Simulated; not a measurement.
`FCO[SiH3]` + CH₃SH → `CSCF` + `O[SiH3]` at 298.15 K and 1 bar (substitution at a C–O bond).

Program: an electronic-structure code. Geometries: PBE0-D4/def2-TZVP. ΔE: electronic, gas phase. CCSD(T)/CBS is the MP2 limit (def2-TZVPP, def2-QZVPP) plus CCSD(T) − MP2 in def2-TZVPP, frozen cores. This one scheme is used for every species. Each species was taken in one conformer, which may not be the lowest.

```tsv
species	CCSD(T)/CBS energy (Eh)	H − E (kJ/mol)	S (J/(mol·K))
`FCO[SiH3]`	-505.12324	176.2	316.0
CH₃SH	-438.22835	133.0	253.2
`CSCF`	-576.66859	197.7	309.1
`O[SiH3]`	-366.69042	113.6	257.8
```

H − E and S are ideal-gas, rigid-rotor, harmonic terms from PBE0-D4/def2-TZVP, for one conformer and one mirror image of each species. 1 Eh = 2625.50 kJ/mol, R = 8.31446 J/(mol·K).

Problem. By hand: ΔE, ΔH, ΔS and ΔG.

Solution. ΔE = (-576.66859) + (-366.69042) − (-505.12324) − (-438.22835) = -0.00742 Eh = -19.5 kJ/mol. Δ(H − E) = 197.7 + 113.6 − 176.2 − 133.0 = 2.1, so ΔH = -17.4 kJ/mol. ΔS = 309.1 + 257.8 − 316.0 − 253.2 = -2.3 J/(mol·K). ΔG = -17.4 − 298.15 × (-2.3)/1000 = -16.7 kJ/mol.

Problem. By hand: the equilibrium constant, and the temperature at which ΔG would vanish if ΔH and ΔS stayed fixed.

Solution. log₁₀ K = −ΔG/(RT ln 10) = 2.9. ΔG = 0 at ΔH/ΔS = 7565 K, far beyond where these terms or the molecules hold.

The number of gas molecules stays the same, so ΔS is small and ΔH decides. A doubt of 5 kJ/mol in ΔE shifts log₁₀ K by 0.9 here. Other conformers and mirror images would add mixing entropy, several J/(mol·K) or more a flexible species. These are equilibria of isolated gas molecules and say nothing of rates. Largest T1 diagnostic: 0.012 (customary marks: 0.02 for closed shells, 0.045 for open ones).

Wall times of runs on species here (6 to 9 atoms): PBE0-D4/def2-TZVPP single point (4 runs), 0.35 to 3.5 s each on 2 to 4 threads; PBE0-D4/def2-TZVP relaxation (4 runs), 2.7 to 45 s each on 2 to 4 threads; MP2/def2-QZVPP single point (3 runs), 4.3 to 25 s each on 2 threads; PBE0-D4/def2-TZVP vibrational analysis (4 runs), 7.5 s to 2.3 min each on 2 to 4 threads. They ran on Arm Neoverse V1 or Intel Xeon 6975P-C (where recorded). Some hosts were shared, and the program was a development build.
